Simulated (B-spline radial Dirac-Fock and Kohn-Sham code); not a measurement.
Binding energies of At²⁺ at several levels of theory

System: At²⁺ in the configuration [Xe] 4f14 5d10 6s2 6p3.

The density-functional columns are spherical, spin-unpolarised Dirac-Kohn-Sham results without Breit or QED terms: −ε is minus the orbital energy of the initial state and ΔSCF the difference of two total energies. The reference in the last column comes from Dirac-Fock (average of configuration) total-energy differences with a finite nucleus, the Breit interaction including its frequency dependence, and self-energy and vacuum-polarisation corrections. All numbers are from a radial finite-basis atomic code, in eV; a selection of levels is shown. For the 1s level of heavy atoms much of the gap between ΔSCF and the reference is the Breit and QED part, -558.7 eV here; for other levels the error of the functional can be larger.

```
     level   PBE −ε  PBE ΔSCF   LDA −ε  LDA ΔSCF  Dirac-Fock
    K (1s)  95690.6   96372.5  95617.5   96296.9     95747.6
   L1 (2s)  17348.4   17476.8  17337.0   17465.9     17516.0
L2 (2p1/2)  16693.1   16860.4  16687.6   16855.0     16805.2
L3 (2p3/2)  14093.4   14229.2  14090.6   14226.6     14235.2
   M1 (3s)   4246.7    4285.8   4243.6    4282.9      4347.9
M2 (3p1/2)   3947.8    3990.1   3946.5    3989.0      4029.3
M3 (3p3/2)   3361.7    3399.0   3361.2    3398.6      3444.2
M4 (3d3/2)   2871.8    2916.8   2872.0    2917.1      2931.5
M5 (3d5/2)   2748.6    2791.8   2748.8    2792.1      2810.4
   N1 (4s)   1014.7    1033.0   1013.2    1031.6      1073.8
N2 (4p1/2)    883.1     901.5    882.4     900.8       933.6
N3 (4p3/2)    736.8     753.9    736.0     753.1       786.4
N4 (4d3/2)    522.7     539.8    522.6     539.7       559.4
N5 (4d5/2)    495.4     512.1    495.3     512.0       532.0
N6 (4f5/2)    216.6     233.3    217.0     233.7       233.8
N7 (4f7/2)    210.1     226.6    210.5     227.0       227.6
   O1 (5s)    204.8     214.9    205.0     215.2       226.9
O3 (5p3/2)    127.9     137.0    128.0     137.1       145.2
O4 (5d3/2)    60.81     68.91    60.99     69.10       68.40
O5 (5d5/2)    56.87     64.80    57.03     64.97       64.47
   P1 (6s)    37.09     42.57    37.45     42.96       41.76
 P2,3 (6p)    23.31     27.90    23.61     28.23       27.08
```

Question: Order the estimates of the K (1s) level by their distance from the Dirac-Fock value, nearest first.
A. LDA −ε
B. PBE ΔSCF
C. LDA ΔSCF
D. PBE −ε

Answer: D (57.0 eV), A (130.1 eV), C (549.3 eV), B (624.9 eV).

An eigenvalue near the reference for a deep level is a cancellation of errors: it lacks relaxation, carries self-interaction and omits Breit and QED terms.

Values without a named source are computed, but for edge energies of neutral atoms, which are taken from tables.

One of the runs behind this took 25 s of wall time on one thread of Arm Neoverse N1. The host was shared with other jobs, which can slow a run.
